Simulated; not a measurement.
Results of a calculation; reference values are marked as such.
At LIII, 33 electrons, occupied as [Ar] 3d10 4s2 4p3. Code: a radial shooting solver on a logarithmic mesh with Libxc functionals. Model: scalar-relativistic Kohn-Sham, LDA (Slater exchange, Perdew-Zunger correlation), spin-unpolarised, spherical densities, point nucleus.

Unscreened Slater integrals over Kohn-Sham orbitals (cm^-1).

| integral | value |
|---|---|
| F0(4p,4p) | 585930 |
| F2(4p,4p) | 303400 |
| F0(4p,4s) | 595250 |
| G1(4p,4s) | 399500 |
| F0(4p,3d) | 740620 |
| F2(4p,3d) | 218020 |
| G1(4p,3d) | 70582 |
| G3(4p,3d) | 71884 |
| F0(4p,3p) | 727670 |
| F2(4p,3p) | 232720 |
| G0(4p,3p) | 63685 |
| G2(4p,3p) | 76432 |
| F0(4s,4s) | 605560 |
| F0(4s,3d) | 757160 |
| G2(4s,3d) | 73942 |
| F0(4s,3p) | 743670 |
| G1(4s,3p) | 77005 |
| F0(3d,3d) | 1334200 |
| F2(3d,3d) | 684150 |
| F4(3d,3d) | 441210 |
| F0(3d,3p) | 1246500 |
| F2(3d,3p) | 599310 |
| G1(3d,3p) | 650940 |
| G3(3d,3p) | 431820 |
| F0(3p,3p) | 1196000 |
| F2(3p,3p) | 597500 |

Derived for the open shells (J is the average intra-shell exchange parameter used in DFT+U). 4p: J = F2/5 = 60680 cm^-1.

Cost: the calculation behind this took 0.09 s on one thread (processor not recorded).
